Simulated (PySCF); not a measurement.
Input of a response calculation (the driver script's job line, then coordinates in Å):

```
{"job": {"kind": "uv", "xc": "PBE0", "basis": "def2-SVPD", "nstates": 8, "ntriplets": 3}, "charge": 0, "multiplicity": 1}
N     -0.595032     2.380742    -0.543036
C     -0.766452     1.084329    -0.206499
C     -1.998180     0.479596     0.004951
C     -2.020752    -0.883509     0.305456
N     -0.941680    -1.625565     0.403128
N      0.221560    -1.061507     0.209695
C      0.352691     0.218271    -0.081283
S      1.994462     0.678405    -0.268690
Si     2.456248    -1.445088     0.169083
H      0.343115     2.742473    -0.571540
H     -1.368330     3.019851    -0.505406
H     -2.912355     1.049189    -0.063270
H     -2.952934    -1.400834     0.477605
H      3.923373    -1.303416     0.056650
H      2.056125    -2.241386    -0.976048
H      2.200540    -1.682608     1.577792
```

Its output, with some lines taken out ([cut]) and without the SCF cycles:

```
converged SCF energy = -1007.5103928504

Static polarisability (au): isotropic 118.906, principal 74.497 129.529 152.692

Singlet excitations
state   eV       nm        f      main configurations
  1   4.1274    300.4   0.00283   H-1->L 0.97
[cut]
  3   4.8860    253.8   0.00050   H-1->L+1 0.97
  4   5.1395    241.2   0.13770   H->L+1 0.88
[cut]
  6   5.5395    223.8   0.03030   H-2->L 0.88
[cut]
[cut]

[cut]
```

Method: TDDFT PBE0/def2-SVPD, vertical, gas phase, core orbitals frozen in the response in PySCF. One conformer (not necessarily the lowest) at the GFN2-xTB geometry, without solvent, vibrations or thermal averaging.

**Question.** Restore the lines that were cut, in order.

**Answer.** 
```
  2   4.2670    290.6   0.07944   H->L 0.94
  5   5.2046    238.2   0.01544   H->L+2 0.90
  7   5.5771    222.3   0.00009   H-3->L 0.94
  8   5.8767    211.0   0.01068   H->L+3 0.84
Triplet excitations (Tamm-Dancoff, eV): 3.2497 3.5377 3.8200
```

**Question.** What transition dipole goes with state 4?

**Answer.** |μ|² = 3f / (2ΔE) = 3 × 0.1377 / (2 × 0.1889) ≈ 1.094 au, so |μ| = 2.66 D.

**Question.** How much of the mean polarisability do the listed states account for?

**Answer.** The sum over states Σ f/ΔE² (ΔE in hartree) gives 8.61 au, 7% of the total; the rest comes from higher roots of the same response equations.

**Question.** Which orbital energies lie behind H and L?

**Answer.** HOMO -6.57 eV and LUMO -1.44 eV, a gap of 5.13 eV; state 1 differs from that by -1.01 eV.

**Question.** Write the structure that the coordinates describe.

**Answer.** `c1(S[SiH3])nnccc1N` (C4H7N3SSi).

H and L stand for HOMO and LUMO.

Conformer computed: `[NH2:1][c:2]1[cH:3][cH:4][n:5][n:6][c:7]1[S:8][SiH3:9]`: N6–C7–S8–Si9 0°, H–N1–C2–C3 173°, H–N1–C2–C3 10°.

The TDDFT PBE0/def2-SVPD run behind this (16 atoms in its input) took 1.8 min on one thread of Arm Neoverse N1, with a peak memory of 0.98 GiB. The host was shared, so the time is rough.
